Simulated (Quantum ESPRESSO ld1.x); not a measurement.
Input (ld1.x (Quantum ESPRESSO 7.5)):

```
 &input
    atom='Am',
    iswitch=1,
    rel=2,
    dft='EV93',
    config='[Rn] 5f4 6d1',
    rel_dist='average',
    verbosity='high',
    lsmall=.true.,
    prefix='ld1',
    max_out_wfc=37,
    file_charge='ld1.rho',
 /
```

Command: `OMP_NUM_THREADS=1 ld1.x < ld1.in > ld1.out`

It prints:

```
     Program LD1 v.7.5 starts

     --------------------------- All-electron run ----------------------------

     dirac relativistic calculation

     atomic number is 95.00
     dft =EV93   lsd =0 sic =0 latt =0  beta=0.20 tr2=1.0E-14
     Exchange-correlation= EV93
                           (   1   4  25   0   0   0   0)
     mesh =2145 r(mesh) =  99.29777 a.u. xmin = -8.00 dx = 0.00800
     1 Ry =  13.60569312 eV, c = 137.03599908

     n l j   nl                  e(Ry)          e(Ha)          e(eV)
     Spin orbit split results
     1 0 0.5 1S 1( 2.00)   -9216.307808823   -4608.153904412-125394.2557739
     2 0 0.5 2S 1( 2.00)   -1745.430467110    -872.715233555 -23747.7913030
     2 1 0.5 2P 1( 2.00)   -1683.531899744    -841.765949872 -22905.6183907
     2 1 1.5 2P 1( 4.00)   -1353.078517096    -676.539258548 -18409.5710749
     3 0 0.5 3S 1( 2.00)    -447.932096535    -223.966048268  -6094.4266454
     3 1 0.5 3P 1( 2.00)    -420.065866313    -210.032933156  -5715.2872685
     3 1 1.5 3P 1( 4.00)    -343.260349657    -171.630174829  -4670.2949787
     4 0 0.5 4S 1( 2.00)    -119.040042751     -59.520021376  -1619.6222910
     4 1 0.5 4P 1( 2.00)    -106.412428889     -53.206214445  -1447.8148519
     4 1 1.5 4P 1( 4.00)     -86.061977761     -43.030988880  -1170.9328590
     3 2 1.5 3D 1( 4.00)    -300.260579663    -150.130289832  -4085.2533038
     3 2 2.5 3D 1( 6.00)    -284.980421722    -142.490210861  -3877.3561640
     5 0 0.5 5S 1( 2.00)     -29.596981163     -14.798490581   -402.6874431
     5 1 0.5 5P 1( 2.00)     -24.588440537     -12.294220268   -334.5427763
     5 1 1.5 5P 1( 4.00)     -19.580552973      -9.790276487   -266.4069949
     4 2 1.5 4D 1( 4.00)     -66.296642330     -33.148321165   -902.0117706
     4 2 2.5 4D 1( 6.00)     -62.596034051     -31.298017026   -851.6624300
     6 0 0.5 6S 1( 2.00)      -7.012215256      -3.506107628    -95.4060489
     5 2 1.5 5D 1( 4.00)     -12.273570755      -6.136785378   -166.9904372
     5 2 2.5 5D 1( 6.00)     -11.516845553      -5.758422777   -156.6946663
     4 3 2.5 4F 1( 6.00)     -36.593008571     -18.296504285   -497.8732451
     4 3 3.5 4F 1( 8.00)     -35.601306512     -17.800653256   -484.3804512
     6 1 0.5 6P 1( 2.00)      -5.462288574      -2.731144287    -74.3182221
     6 1 1.5 6P 1( 4.00)      -4.525724406      -2.262862203    -61.5756174
     5 3 2.5 5F 1( 1.71)      -3.646609710      -1.823304855    -49.6146526
     5 3 3.5 5F 1( 2.29)      -3.538980251      -1.769490125    -48.1502793
     6 2 1.5 6D 1( 0.40)      -2.671118664      -1.335559332    -36.3424208
     6 2 2.5 6D 1( 0.60)      -2.577750056      -1.288875028    -35.0720762
     Averaged results
     1 0     1S 1( 2.00)   -9216.307808823   -4608.153904412-125394.2557739
     2 0     2S 1( 2.00)   -1745.430467110    -872.715233555 -23747.7913030
     2 1     2P 1( 6.00)   -1463.229644645    -731.614822323 -19908.2535135
     3 0     3S 1( 2.00)    -447.932096535    -223.966048268  -6094.4266454
     3 1     3P 1( 6.00)    -368.862188542    -184.431094271  -5018.6257420
     4 0     4S 1( 2.00)    -119.040042751     -59.520021376  -1619.6222910
     4 1     4P 1( 6.00)     -92.845461470     -46.422730735  -1263.2268566
     3 2     3D 1(10.00)    -291.092484898    -145.546242449  -3960.5150199
     5 0     5S 1( 2.00)     -29.596981163     -14.798490581   -402.6874431
     5 1     5P 1( 6.00)     -21.249848828     -10.624924414   -289.1189221
     4 2     4D 1(10.00)     -64.076277363     -32.038138681   -871.8021663
     6 0     6S 1( 2.00)      -7.012215256      -3.506107628    -95.4060489
     5 2     5D 1(10.00)     -11.819535634      -5.909767817   -160.8129747
     4 3     4F 1(14.00)     -36.026321680     -18.013160840   -490.1630771
     6 1     6P 1( 6.00)      -4.837912462      -2.418956231    -65.8231523
     5 3     5F 1( 4.00)      -3.585107162      -1.792553581    -48.7778679
     6 2     6D 1( 1.00)      -2.615097499      -1.307548750    -35.5802141

     final scf error:  7.9E-15 reached in  33 iterations

     Etot =  -61043.783565 Ry,  -30521.891783 Ha, -830542.986252 eV

     Ekin =   76371.573887 Ry,   38185.786943 Ha, 1039088.197622 eV
     Encl = -158713.818238 Ry,  -79356.909119 Ha,-2159411.505325 eV
     Eh   =   22320.353989 Ry,   11160.176994 Ha,  303683.886765 eV
     Exc  =   -1021.893202 Ry,    -510.946601 Ha,  -13903.565314 eV

     normalization and overlap integrals

     s(1S/1S) =  1.000000  <r> =   0.0130  <r2> =    0.0002  r(max) =   0.0076
     LC norm =  0.86213032 + SC norm =  0.13786968 =  1.00000000
     s(1S/2S) = -0.000000
     s(1S/3S) = -0.000000
     s(1S/4S) =  0.000000
     s(1S/5S) =  0.000000
     s(1S/6S) =  0.000000
     s(2S/2S) =  1.000000  <r> =   0.0537  <r2> =    0.0035  r(max) =   0.0459
     LC norm =  0.96731869 + SC norm =  0.03268131 =  1.00000000
     s(2S/3S) = -0.000000
     s(2S/4S) = -0.000000
     s(2S/5S) =  0.000000
     s(2S/6S) =  0.000000
     s(2P/2P) =  1.000000  <r> =   0.0433  <r2> =    0.0024  r(max) =   0.0333
     LC norm =  0.96723236 + SC norm =  0.03276764 =  1.00000000
     s(2P/3P) =  0.000000
     s(2P/4P) =  0.000000
     s(2P/5P) =  0.000000
     s(2P/6P) =  0.000000
     s(2P/2P) =  1.000000  <r> =   0.0540  <r2> =    0.0036  r(max) =   0.0420
     LC norm =  0.97268834 + SC norm =  0.02731166 =  1.00000000
     s(2P/3P) =  0.000000
     s(2P/4P) =  0.000000
     s(2P/5P) =  0.000000
     s(2P/6P) =  0.000000
     s(3S/3S) =  1.000000  <r> =   0.1400  <r2> =    0.0226  r(max) =   0.1308
     LC norm =  0.98873272 + SC norm =  0.01126728 =  1.00000000
     s(3S/4S) =  0.000000
     s(3S/5S) =  0.000000
     s(3S/6S) =  0.000000
     s(3P/3P) =  1.000000  <r> =   0.1314  <r2> =    0.0203  r(max) =   0.1208
     LC norm =  0.98879271 + SC norm =  0.01120729 =  1.00000000
     s(3P/4P) =  0.000000
     s(3P/5P) =  0.000000
     s(3P/6P) =  0.000000
     s(3P/3P) =  1.000000  <r> =   0.1505  <r2> =    0.0264  r(max) =   0.1395
     LC norm =  0.99039876 + SC norm =  0.00960124 =  1.00000000
     s(3P/4P) =  0.000000
     s(3P/5P) =  0.000000
     s(3P/6P) =  0.000000
     s(4S/4S) =  1.000000  <r> =   0.3035  <r2> =    0.1041  r(max) =   0.2888
     LC norm =  0.99586160 + SC norm =  0.00413840 =  1.00000000
     s(4S/5S) =  0.000000
     s(4S/6S) =  0.000000
     s(4P/4P) =  1.000000  <r> =   0.3014  <r2> =    0.1036  r(max) =   0.2865
     LC norm =  0.99597028 + SC norm =  0.00402972 =  1.00000000
     s(4P/5P) =  0.000000
     s(4P/6P) =  0.000000
     s(4P/4P) =  1.000000  <r> =   0.3386  <r2> =    0.1303  r(max) =   0.3205
     LC norm =  0.99658450 + SC norm =  0.00341550 =  1.00000000
     s(4P/5P) =  0.000000
     s(4P/6P) =  0.000000
     s(3D/3D) =  1.000000  <r> =   0.1295  <r2> =    0.0197  r(max) =   0.1071
     LC norm =  0.99050617 + SC norm =  0.00949383 =  1.00000000
     s(3D/4D) =  0.000000
     s(3D/5D) =  0.000000
     s(3D/6D) =  0.000000
     s(3D/3D) =  1.000000  <r> =   0.1351  <r2> =    0.0213  r(max) =   0.1115
     LC norm =  0.99089905 + SC norm =  0.00910095 =  1.00000000
     s(3D/4D) =  0.000000
     s(3D/5D) =  0.000000
     s(3D/6D) =  0.000000
     s(5S/5S) =  1.000000  <r> =   0.6260  <r2> =    0.4380  r(max) =   0.5982
     LC norm =  0.99862883 + SC norm =  0.00137117 =  1.00000000
     s(5S/6S) =  0.000000
     s(5P/5P) =  1.000000  <r> =   0.6487  <r2> =    0.4723  r(max) =   0.6127
     LC norm =  0.99872783 + SC norm =  0.00127217 =  1.00000000
     s(5P/6P) =  0.000000
     s(5P/5P) =  1.000000  <r> =   0.7265  <r2> =    0.5919  r(max) =   0.6853
     LC norm =  0.99894252 + SC norm =  0.00105748 =  1.00000000
     s(5P/6P) =  0.000000
     s(4D/4D) =  1.000000  <r> =   0.3340  <r2> =    0.1286  r(max) =   0.3079
     LC norm =  0.99679849 + SC norm =  0.00320151 =  1.00000000
     s(4D/5D) =  0.000000
     s(4D/6D) =  0.000000
     s(4D/4D) =  1.000000  <r> =   0.3450  <r2> =    0.1369  r(max) =   0.3179
     LC norm =  0.99694470 + SC norm =  0.00305530 =  1.00000000
     s(4D/5D) = -0.000000
     s(4D/6D) = -0.000000
     s(6S/6S) =  1.000000  <r> =   1.3379  <r2> =    1.9926  r(max) =   1.2487
     LC norm =  0.99963866 + SC norm =  0.00036134 =  1.00000000
     s(5D/5D) =  1.000000  <r> =   0.8019  <r2> =    0.7291  r(max) =   0.7306
     LC norm =  0.99913802 + SC norm =  0.00086198 =  1.00000000
     s(5D/6D) =  0.000000
     s(5D/5D) =  1.000000  <r> =   0.8283  <r2> =    0.7779  r(max) =   0.7544
     LC norm =  0.99918448 + SC norm =  0.00081552 =  1.00000000
     s(5D/6D) = -0.000000
     s(4F/4F) =  1.000000  <r> =   0.3311  <r2> =    0.1280  r(max) =   0.2688
     LC norm =  0.99728647 + SC norm =  0.00271353 =  1.00000000
     s(4F/5F) =  0.000000
     s(4F/4F) =  1.000000  <r> =   0.3365  <r2> =    0.1320  r(max) =   0.2731
     LC norm =  0.99734671 + SC norm =  0.00265329 =  1.00000000
     s(4F/5F) = -0.000000
     s(6P/6P) =  1.000000  <r> =   1.4660  <r2> =    2.4009  r(max) =   1.3419
     LC norm =  0.99969972 + SC norm =  0.00030028 =  1.00000000
     s(6P/6P) =  1.000000  <r> =   1.6616  <r2> =    3.0836  r(max) =   1.5130
     LC norm =  0.99976374 + SC norm =  0.00023626 =  1.00000000
     s(5F/5F) =  1.000000  <r> =   1.1405  <r2> =    1.5383  r(max) =   0.9140
     LC norm =  0.99955442 + SC norm =  0.00044558 =  1.00000000
     s(5F/5F) =  1.000000  <r> =   1.1636  <r2> =    1.6022  r(max) =   0.9288
     LC norm =  0.99957018 + SC norm =  0.00042982 =  1.00000000
     s(6D/6D) =  1.000000  <r> =   2.1695  <r2> =    5.3155  r(max) =   1.8778
     LC norm =  0.99986150 + SC norm =  0.00013850 =  1.00000000
     s(6D/6D) =  1.000000  <r> =   2.2476  <r2> =    5.7005  r(max) =   1.9389
     LC norm =  0.99987057 + SC norm =  0.00012943 =  1.00000000

     LC charge = 90.18753208 + SC charge =  0.81246792 = 91.00000000

     ------------------------ End of All-electron run ------------------------
```

Run on one thread of a shared host, so times are rough (Intel(R) Xeon(R) Processor @ 2.60GHz): 0.88 s of CPU time, 0.92 s wall, 33 iterations on 2145 mesh points.
